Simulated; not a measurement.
CH$_{6}$BClGeSi. The species carries charge 0 and has multiplicity 1. The bonds changed during the relaxation, so this is another structure than the one it started from.

```xyz
11

B     1.059    1.174   -0.487
Si    0.645   -0.671   -0.952
Cl    1.877   -2.255   -0.529
C    -1.048   -0.983   -0.300
Ge   -0.418    0.487    0.972
H     2.194    1.444   -0.231
H     0.386    1.973   -1.085
H    -1.290   -1.963    0.100
H    -1.862   -0.576   -0.899
H    -0.006   -0.151    2.304
H    -1.538    1.521    1.107
```

Problem. List the harmonic frequencies (cm⁻¹, unscaled) at PBE0-D4/def2-TZVP. (Best estimate.)

Solution. The calculation gave: 74, 147, 207, 308, 360, 409, 417, 474, 507, 570, 595, 678, 701, 740, 777, 797, 848, 871, 908, 1092, 1376, 2157, 2177, 2533, 2647, 3119, 3205.

Problem. Is this a minimum?

Solution. Yes, all 27 modes are real.

Problem. Give the ideal-gas thermochemistry at 298.15 K and 1 bar (rigid rotor, harmonic oscillator; point group C1, symmetry number 1).

Solution. Zero-point energy 171.6 kJ/mol; H(298) − E = 194.3 kJ/mol; entropy 364.5 J/(mol·K), of which translation 172.5, rotation 119.3, vibration 72.7; G(298) − E = 85.6 kJ/mol. Modes under 100 cm⁻¹ are hindered rotations or soft bends, so the harmonic entropy is rough.

Problem. And at 400, 500, 600, 800 and 1000 K?

Solution. 
| T (K) | H − E (kJ/mol) | S (J/mol/K) | G − E (kJ/mol) |
| --- | --- | --- | --- |
| 400 | 208.5 | 405.3 | 46.3 |
| 500 | 224.5 | 440.9 | 4.0 |
| 600 | 241.9 | 472.7 | -41.7 |
| 800 | 280.0 | 527.3 | -141.9 |
| 1000 | 321.2 | 573.2 | -252.1 |

Wall-clock times of runs on this molecule (11 atoms): PBE0-D4/def2-TZVP relaxation, 39 s; PBE0-D4/def2-TZVP vibrational analysis, 4 min. They ran on 4 threads of Arm Neoverse V1. The hosts were shared, and the program was a development build.
